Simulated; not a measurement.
# Nudged elastic band run: C2H6BN

Input:

```yaml
crystal:
  periodic: [false, false, false]
  atoms:
    - { symbol: B, position_ang: [0.808638, 1.561161, -0.610679] }
    - { symbol: C, position_ang: [-0.376857, 1.099462, -0.010743] }
    - { symbol: "N", position_ang: [-0.80699, -0.197792, 0.309634] }
    - { symbol: C, position_ang: [0.118637, -1.296866, 0.101822] }
    - { symbol: H, position_ang: [1.72441, 2.017909, -1.182205] }
    - { symbol: H, position_ang: [-1.106482, 1.882749, 0.214276] }
    - { symbol: H, position_ang: [-1.452861, -0.289413, 1.080334] }
    - { symbol: H, position_ang: [1.059793, -1.178915, 0.671823] }
    - { symbol: H, position_ang: [0.379067, -1.355625, -0.964148] }
    - { symbol: H, position_ang: [-0.347335, -2.242678, 0.389876] }
basis:
  gaussian: { orbitals: "6-31G" }
hamiltonian:
  xc: b3lyp
  dispersion: d4
neb:
  order_check: false
  images: 7
  f_tol: 0.2
  max_iterations: 60
  final_atoms:
    - { symbol: B, position_ang: [0.89945185, 0.81019017, -0.41112604] }
    - { symbol: C, position_ang: [-0.51502461, 1.07438114, -0.22492624] }
    - { symbol: "N", position_ang: [-0.83570648, -0.35896878, 0.26374724] }
    - { symbol: C, position_ang: [0.68771464, -0.7274565, 0.08917641] }
    - { symbol: H, position_ang: [1.86639297, 1.40410865, -0.77000239] }
    - { symbol: H, position_ang: [-1.34242699, 1.77108156, -0.27859513] }
    - { symbol: H, position_ang: [-1.16389277, -0.44947994, 1.23207845] }
    - { symbol: H, position_ang: [1.08758853, -1.05105421, 1.05773059] }
    - { symbol: H, position_ang: [-1.45644045, -0.91718137, -0.33341688] }
    - { symbol: H, position_ang: [0.77236332, -1.55562874, -0.624676] }
  initial_path:
    images:
      - { positions_ang: [[0.808638, 1.561161, -0.610679], [-0.376857, 1.099462, -0.010743], [-0.80699, -0.197792, 0.309634], [0.118637, -1.296866, 0.101822], [1.72441, 2.017909, -1.182205], [-1.106482, 1.882749, 0.214276], [-1.452861, -0.289413, 1.080334], [1.059793, -1.178915, 0.671823], [0.379067, -1.355625, -0.964148], [-0.347335, -2.242678, 0.389876]] }
      - { positions_ang: [[0.82291368, 1.5468521, -0.61293118], [-0.36533977, 1.07692888, -0.03410634], [-0.79701503, -0.22516163, 0.27754559], [0.15761496, -1.29909704, 0.11882227], [1.74355686, 2.00804259, -1.15780711], [-1.11031049, 1.84591379, 0.18078776], [-1.41920368, -0.30449216, 1.06825759], [1.06307941, -1.16304121, 0.72975122], [0.20575409, -1.23290283, -0.95466007], [-0.30103002, -2.2530505, 0.38433027]] }
      - { positions_ang: [[0.83718936, 1.5325432, -0.61518337], [-0.35382255, 1.05439576, -0.05746968], [-0.78704007, -0.25253125, 0.24545718], [0.19659292, -1.30132808, 0.13582254], [1.76270372, 1.99817618, -1.13340923], [-1.11413899, 1.80907859, 0.14729952], [-1.38554636, -0.31957133, 1.05618118], [1.06636581, -1.14716742, 0.78767944], [0.03244118, -1.11018066, -0.94517214], [-0.25472504, -2.26342299, 0.37878455]] }
      - { positions_ang: [[0.85146505, 1.5182343, -0.61743555], [-0.34230532, 1.03186264, -0.08083302], [-0.7770651, -0.27990088, 0.21336877], [0.23557088, -1.30355911, 0.15282282], [1.78185058, 1.98830978, -1.10901134], [-1.11796748, 1.77224338, 0.11381128], [-1.35188904, -0.33465049, 1.04410477], [1.06965222, -1.13129363, 0.84560765], [-0.14087173, -0.98745849, -0.9356842], [-0.20842005, -2.27379549, 0.37323882]] }
      - { positions_ang: [[0.86574073, 1.5039254, -0.61968773], [-0.3307881, 1.00932952, -0.10419636], [-0.76709013, -0.3072705, 0.18128036], [0.27454883, -1.30579015, 0.16982309], [1.80099744, 1.97844337, -1.08461345], [-1.12179597, 1.73540817, 0.08032304], [-1.31823172, -0.34972966, 1.03202836], [1.07293862, -1.11541984, 0.90353587], [-0.31418463, -0.86473632, -0.92619627], [-0.16211507, -2.28416799, 0.36769309]] }
      - { positions_ang: [[0.87416851, 1.33049159, -0.56754731], [-0.37684723, 1.02559243, -0.13437883], [-0.78424422, -0.32019507, 0.20189708], [0.37784029, -1.16120674, 0.14966142], [1.81734632, 1.83485969, -1.00596069], [-1.17695373, 1.74432652, -0.0094065], [-1.27964698, -0.37466723, 1.08204088], [1.0766011, -1.09932843, 0.94208455], [-0.59974859, -0.87784759, -0.77800142], [0.07150453, -2.10203317, 0.11960082]] }
      - { positions_ang: [[0.88259629, 1.15705779, -0.51540689], [-0.42290636, 1.04185533, -0.1645613], [-0.80139831, -0.33311964, 0.2225138], [0.48113174, -1.01662333, 0.12949975], [1.8336952, 1.69127601, -0.92730792], [-1.23211148, 1.75324487, -0.09913604], [-1.24106224, -0.3996048, 1.1320534], [1.08026357, -1.08323702, 0.98063323], [-0.88531254, -0.89095885, -0.62980658], [0.30512412, -1.91989836, -0.12849145]] }
      - { positions_ang: [[0.89102407, 0.98362398, -0.46326646], [-0.46896548, 1.05811824, -0.19474377], [-0.81855239, -0.34604421, 0.24313052], [0.58442319, -0.87203991, 0.10933808], [1.85004408, 1.54769233, -0.84865516], [-1.28726923, 1.76216321, -0.18886558], [-1.20247751, -0.42454237, 1.18206592], [1.08392605, -1.06714561, 1.01918191], [-1.1708765, -0.90407011, -0.48161173], [0.53874372, -1.73776355, -0.37658372]] }
      - { positions_ang: [[0.89945185, 0.81019017, -0.41112604], [-0.51502461, 1.07438114, -0.22492624], [-0.83570648, -0.35896878, 0.26374724], [0.68771464, -0.7274565, 0.08917641], [1.86639297, 1.40410865, -0.77000239], [-1.34242699, 1.77108156, -0.27859513], [-1.16389277, -0.44947994, 1.23207845], [1.08758853, -1.05105421, 1.05773059], [-1.45644045, -0.91718137, -0.33341688], [0.77236332, -1.55562874, -0.624676]] }
```

Run as:

```bash
$ dft run input.yaml --threads 1 --pin off --max-ram 2048MiB --backend cpu --events-out ev --progress --plain --runs-dir out
```

Output, in part (warnings, iteration lines, the closing report on the highest movable image, with atoms numbered from 0):

```
NEB end point (image 0): max|allowed force component| = 1.740e-2 eV/Å (the criterion of neb.relax_end_points is 4.000e-2)
NEB end point (image 8): max|allowed force component| = 1.754e-2 eV/Å (the criterion of neb.relax_end_points is 4.000e-2)
NEB iter   1: max|band force component| = 7.710e0 eV/Å  barrier→ = 4.5275 eV  barrier← = 4.6674 eV  Δτ_max = 0.2000 Å  (220 SCF iters)
NEB iter   2: max|band force component| = 2.140e0 eV/Å  barrier→ = 3.6200 eV  barrier← = 3.7599 eV  Δτ_max = 0.1997 Å  (201 SCF iters)
NEB iter   3: max|band force component| = 1.970e0 eV/Å  barrier→ = 3.0357 eV  barrier← = 3.1755 eV  Δτ_max = 0.2000 Å  (200 SCF iters)
NEB iter   4: max|band force component| = 1.231e0 eV/Å  barrier→ = 3.6628 eV  barrier← = 3.8026 eV  Δτ_max = 0.1890 Å  (194 SCF iters)
NEB iter   5: max|band force component| = 9.499e-1 eV/Å  barrier→ = 3.4724 eV  barrier← = 3.6122 eV  Δτ_max = 0.2000 Å  (184 SCF iters)
NEB iter   6: max|band force component| = 2.175e0 eV/Å  barrier→ = 3.1404 eV  barrier← = 3.2802 eV  Δτ_max = 0.0990 Å  (186 SCF iters)
NEB iter   7: max|band force component| = 5.576e-1 eV/Å  barrier→ = 3.1001 eV  barrier← = 3.2399 eV  Δτ_max = 0.0491 Å  (181 SCF iters)
NEB iter   8: max|band force component| = 2.347e0 eV/Å  barrier→ = 3.1096 eV  barrier← = 3.2494 eV  CI = image 4  Δτ_max = 0.1877 Å  (174 SCF iters)
NEB iter   9: max|band force component| = 4.961e-1 eV/Å  barrier→ = 3.4532 eV  barrier← = 3.5931 eV  CI = image 4  Δτ_max = 0.0653 Å  (183 SCF iters)
NEB iter  10: max|band force component| = 3.244e-1 eV/Å  barrier→ = 3.4493 eV  barrier← = 3.5891 eV  CI = image 4  Δτ_max = 0.0368 Å  (178 SCF iters)
NEB iter  11: max|band force component| = 1.499e-1 eV/Å  barrier→ = 3.4428 eV  barrier← = 3.5827 eV  CI = image 4  Δτ_max = 0.0000 Å  (347 SCF iters)
Total energy: -4331.33417928 eV, -159.1735952049 hartree
Atom 0 at     0.851929     0.944618    -0.502240 Å, force    -0.020181     0.011677    -0.025785 eV/Å
Atom 1 at    -0.469472     1.113352     0.023125 Å, force     0.056751     0.101203     0.000885 eV/Å
Atom 2 at    -0.945875    -0.254806     0.247556 Å, force     0.035446    -0.133247    -0.117355 eV/Å
Atom 3 at     0.405862    -0.991766     0.031160 Å, force     0.053939     0.002068     0.046600 eV/Å
Atom 4 at     1.910225     1.263239    -0.908665 Å, force    -0.012239    -0.015370    -0.002757 eV/Å
Atom 5 at    -1.173821     1.928708     0.108230 Å, force    -0.013130    -0.016580     0.027180 eV/Å
Atom 6 at    -1.569509    -0.501836     1.016692 Å, force    -0.036697     0.014526     0.008772 eV/Å
Atom 7 at     1.177312    -0.600182     0.723516 Å, force    -0.005809     0.007706     0.001064 eV/Å
Atom 8 at    -0.559473    -0.821799    -0.829439 Å, force    -0.040282     0.046444     0.063103 eV/Å
Atom 9 at     0.372842    -2.079537     0.090057 Å, force    -0.017799    -0.018428    -0.001708 eV/Å
Dipole moment:    -0.299937    -0.407388     0.258874 e Å
```

It converged. The threshold of 0.2 eV/Å is loose, so the images may lie well off the minimum-energy path. Neighbouring images differ by up to 2.0 eV, so the band resolves the path poorly. Another band between the same ends (7 images) ends at a top of the same energy, where a vibrational analysis finds 1 clearly imaginary mode. The orbitals stay closed-shell, which can raise the energy where a bond breaks towards radicals; this wasn't checked here. Limits of this set-up: no polarisation functions.

Final band (atoms are numbered from 1 in the order of the input):

```csv
image,path coordinate (Å),energy (eV),C4–H9 (Å),B1–C4 (Å),N3–H9 (Å)
0,0.00,0.00,1.10,3.03,2.09
1,0.58,0.05,1.10,2.79,2.08
2,1.16,0.29,1.10,2.51,2.02
3,1.74,1.49,1.10,2.25,1.74
4,2.31,3.44,1.30,2.06,1.28
5,2.83,1.71,1.69,1.85,1.04
6,3.34,0.33,2.00,1.69,1.02
7,3.85,-0.07,2.15,1.64,1.02
8,4.37,-0.14,2.19,1.63,1.03
```

The run took 3.8 min on 1 thread of Intel(R) Xeon(R) Processor @ 2.70GHz, on a shared host, peak memory 0.12 GiB.
